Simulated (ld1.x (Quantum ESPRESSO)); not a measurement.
What one change does to a pseudopotential (Rn (Z = 86), TM)

```json
{
  "Element": "radon",
  "Generator": "ld1.x (Quantum ESPRESSO) 7.5",
  "Type": "norm-conserving Troullier–Martins (Kleinman–Bylander form)",
  "Functional": "PBE",
  "Relativity": "scalar-relativistic",
  "Frozen core": "[Xe] 4f14 5d10",
  "Valence charge": "8",
  "Reference configuration": "6s2 6p5.5 (charge +0.5)",
  "Partial waves": "6p (bound): rc 1.80 bohr; 6s (bound): rc 1.50 bohr",
  "Local potential": "the s channel",
  "Core correction": "Bessel-smoothed model core inside 1.15 bohr"
}
```

Change: local potential all-electron potential smoothed inside 1.15 bohr (lloc = -1).

Cutoffs: the cutoffs (Ry, on a coarse ladder) from which the occupation-weighted sum of valence levels, in a spherical-Bessel basis at the reference potential, stays within 10 and 1 mRy of its value at 400 Ry; they do not see the model core or the augmentation charge, which bear on the density cutoff. Errors are all-electron minus pseudo energies relative to the spin-unpolarised reference configuration.

Predict the effect on cutoff, ghosts and configuration errors.

The potential gets neither clearly harder nor softer (60 Ry and 120 Ry → 60 Ry and 110 Ry); the bound ghosts move from d to d, p, s; the errors of the 6 common tests hardly move; the range in which the s phases agree narrows (upper end 2.3 → 0.9); the range in which the p phases agree narrows (upper end 4.8 → 2.8). In the separable form a ghost depends on how the local part lies against the semilocal potential of the channel, so the choice of the local part can create or remove one.

```tsv
quantity	base	changed
cutoff, loose	60 Ry	60 Ry
cutoff, tight	120 Ry	110 Ry
loose cutoff by channel (10 mRy a level)	p 15 Ry, s 40 Ry	s 35 Ry, p 25 Ry
bound ghosts	d	s, p, d
error for 6s2 6p6, meV [ΔE -4.85 eV]	+2.4	+2.5
error for 6s2 6p5, meV [ΔE 6.90 eV]	-3.9	-3.8
error for 6s2 6p4, meV [ΔE 27.29 eV]	-22	-20
error for 6s2 6p2, meV [ΔE 96.58 eV]	-181	-168
error for 6s2 6p3, meV [ΔE 56.99 eV]	-70	-65
error for 6s1 6p6, meV [ΔE 21.88 eV]	-32	-32
s: phases at 1.94 bohr within 0.05 rad from the reference energy up to (Ry; the scan ends near 5)	2.3	0.9
p: phases at 1.94 bohr within 0.05 rad from the reference energy up to (Ry; the scan ends near 5)	4.8	2.8
```

 A true bound ghost makes a file unfit for plane-wave use even where its test errors are small: the radial tests pick states by their node count and pass the ghost by.

Of two timed runs behind this, the shorter needed 3.4 s of wall time and the longer 5.8 s, on one thread (processor not recorded).
